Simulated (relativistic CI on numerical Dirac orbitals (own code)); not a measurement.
**Mt XI: q coefficients and field-shift factors**

These numbers are calculated, not measured: Dirac-Coulomb-Breit CI, separate exchange-only KLI orbitals for each configuration, derivatives by finite differences, unscaled Slater integrals, QED left out (own radial code, finite nucleus).

CI space (outside the closed core [Xe] 4f14 5d10): 5f¹³6s²6p⁶, 5f¹⁴6s²6p⁵, 5f¹³6s²6p⁵6d, 5f¹⁴6s²6p⁴6d, 5f¹⁴6s6p⁶, 5f¹⁴6s²6p⁴7s, 5f¹³6s²6p⁵6f, 5f¹²6s²6p⁶6d. Levels of other configurations are missing.

With x = (α/α₀)² − 1 an excitation energy changes as ω = ω₀ + qx; K = 2q/ω₀ is the relative enhancement. Terms are leading LS components, so labels can repeat. The field-shift factor is F = δν/δ⟨r²⟩ for the transition from the lowest level.

Lowest level 5f¹⁴6s²6p⁵ ²P°3/2.

```
              Level  ω₀ (cm⁻¹)  q (cm⁻¹)  F (GHz/fm²)
  5f¹³6s²6p⁶ ²F°7/2     105107   -190800          151
  5f¹³6s²6p⁶ ²F°5/2     144264   -158600          173
  5f¹⁴6s²6p⁵ ²P°1/2     317538    587500         -961
 5f¹⁴6s²6p⁴6d ⁴D3/2     351084     15630          123
 5f¹⁴6s²6p⁴6d ⁴D5/2     356098     19160          123
 5f¹⁴6s²6p⁴6d ⁴P1/2     358012     19340          106
 5f¹⁴6s²6p⁴6d ⁴F7/2     364224     16980          124
 5f¹⁴6s²6p⁴6d ²F7/2     385898     39860          152
 5f¹⁴6s²6p⁴6d ²D3/2     387741     16340          140
 5f¹⁴6s²6p⁴6d ⁴F9/2     387870     39860          157
 5f¹⁴6s²6p⁴6d ²P1/2     397386     52360         29.7
 5f¹⁴6s²6p⁴6d ²D5/2     424205     34900          183
 5f¹⁴6s²6p⁴6d ²P3/2     431411     16580          246
 5f¹⁴6s²6p⁴6d ²D5/2     441236     21550          172
 5f¹³6s²6p⁵6d ⁴D7/2     452521   -175100          272
 5f¹³6s²6p⁵6d ⁴P5/2     462777   -172200          301
 5f¹³6s²6p⁵6d ²G7/2     462949   -170700          272
 5f¹³6s²6p⁵6d ⁴G9/2     464631   -172100          274
 5f¹³6s²6p⁵6d ²P3/2     467573   -171300          277
 5f¹³6s²6p⁵6d ²F5/2     470151   -170500          281
5f¹³6s²6p⁵6d ²H11/2     471347   -173500          274
 5f¹³6s²6p⁵6d ⁴D7/2     472973   -170100          272
5f¹³6s²6p⁵6d ²I13/2     473218   -175500          275
```

At this charge transitions that keep the count of f electrons are usually good to a few per cent. Levels and lines within the n = 5 or 6 shells can be off by up to 10 % or somewhat more, and those that change n by about 2 %, since core polarisation is missing. Levels that differ in their count of f electrons can be misplaced by several ten thousand cm⁻¹, since the correlation energy of f electrons is missing or only estimated; rates across such gaps can be off by orders of magnitude. The computed lowest level isn't the tabulated ground level, which NIST ASD gives as 5f13 2F°7/2; for such ions that label comes from theory and may be the wrong one.

(1) Which transition from the lowest level has the largest |K|?

Results:

(1) 5f¹⁴6s²6p⁵ ²P°1/2 at 317538 cm⁻¹, K = 3.7.
